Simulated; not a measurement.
A geometry optimisation was started from the structure below. SH4, start shape: tetrahedral.

```xyz
5

S      0.0000     0.0000     0.0000
H      0.0000     0.0000     1.3741
H      1.2955     0.0000    -0.4580
H     -0.6477     1.1219    -0.4580
H     -0.6477    -1.1219    -0.4580
```
Charge 0, spin multiplicity 1.

**Question.** Where does a relaxation with frozen-core CCSD(T)/def2-TZVP, restricted take it?

**Answer.** After 21 energy evaluations the energy has fallen by 127.6 kcal/mol and the intended bonds are there, in a shape that is four-coordinate with largest angles of 157° and 157°. The end point (C4v): minimum.

Final geometry:
```xyz
5

S      0.1808     0.0000     0.1258
H     -0.8262     0.0000     1.0909
H      0.7359     0.0000    -1.1538
H     -0.0452     1.3674    -0.0314
H     -0.0452    -1.3674    -0.0314
```

Bonds are judged by distance (1.2 times the sum of covalent radii, 1.32 for bridging hydrogen, 1.5 where pieces are held stiffly; atoms across a flat four-ring of two O, N, S or halogen bridges, and doubly bridged s-block atoms, are not joined).
